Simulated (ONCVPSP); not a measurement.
Configuration tests for Bi (Z = 83) (ONCV)

| Item | Value |
| --- | --- |
| Element | Bi (Z = 83) |
| Generator | ONCVPSP 4.0.1 |
| Type | optimised norm-conserving Vanderbilt (ONCV) |
| Functional | PBE |
| Relativity | scalar-relativistic |
| Frozen core | [Xe] 4f14 5d10 |
| Valence charge | 5 |
| Reference configuration | 6s2 6p2.75 (charge +0.25) |
| Partial waves | 6s: rc 1.65 bohr, ncon 3, nbas 6, qcut 3.2 1/bohr, 2 projectors, debl 0.5 Ha; 6p: rc 2.40 bohr, ncon 4, nbas 7, qcut 4.1 1/bohr, 2 projectors, debl 0.9 Ha; d scattering state at 0.16 Ha: rc 2.55 bohr, ncon 4, nbas 8, qcut 4.4 1/bohr, 2 projectors, debl 2.6 Ha |
| Local potential | polynomial inside 1.60 bohr (lpopt 5, dvloc0 0 Ha) |
| Core correction | none |

In the s channel the program set the typed energies aside and used -0.598, 0.250 Ha.

Energies are relative to the spin-unpolarised reference configuration 6s2 6p2.75; without spin polarisation the order of configurations can differ from experiment. Not all tests gave a result: 1 of 4 tests not solved or not reliable.

```tsv
valence configuration	charge	ΔE all-electron (eV)	error AE − PS (meV)
6s2 6p3	0	-1.342	+0.7
6s2 6p2	+1	6.571	-2.7
6s2 6p1	+2	21.818	-1.4
```

Levels in the configuration 6s2 6p3:

| level | all-electron (eV) | pseudo (eV) |
| --- | --- | --- |
| 6s | -14.477 | -14.474 |
| 6p | -4.571 | -4.572 |

Note: ghosts flagged at negative energy: s at -20.6 eV; GHOST(+) flagged for d at 4.5 eV, p at 41.1 eV, d at 176.7 eV. A true bound ghost makes a file unfit for plane-wave use.

Time and hardware: the ONCVPSP run behind this took 2.9 s (wall time) on one thread (processor not recorded).
